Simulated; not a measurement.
The structure below was handed to an optimiser as a first guess. GeH3O3 (intended: SMILES [OH][Ge]([OH])[OH]), all coordinates scaled by 0.88.

```xyz
7

O     -0.9432    -0.9506    -0.5897
Ge    -0.2141    -0.0987     0.5313
O     -0.3470     1.3935     0.0271
O      1.3265    -0.4270     0.3645
H     -1.6173    -0.5694    -0.9177
H      0.2818     1.8993     0.2625
H      1.5133    -1.2470     0.3219
```
Charge 0, spin multiplicity 2.

The numbers are results of PBE0/def2-TZVP, unrestricted as run, not measurements.

After 15 energy evaluations the energy has fallen by 86.2 kcal/mol and the intended bonds are there. The end point (C3): minimum.

Final geometry:
Distances (Å): O1–Ge2 1.778, O1–H5 0.962, Ge2–O3 1.778, Ge2–O4 1.778, O3–H6 0.962, O4–H7 0.962; angles (°): Ge2–O1–H5 112.5, O1–Ge2–O3 106.6, O1–Ge2–O4 106.8, O3–Ge2–O4 106.7, Ge2–O3–H6 112.6, Ge2–O4–H7 112.6.

At the end point <S²> = 0.75. Bonds are judged by distance (1.2 times the sum of covalent radii, 1.32 for bridging hydrogen, 1.5 where pieces are held stiffly; atoms across a flat four-ring of two O, N, S or halogen bridges, and doubly bridged s-block atoms, are not joined).

The first relaxation and Hessian took about 8 core-minutes (a rough figure).
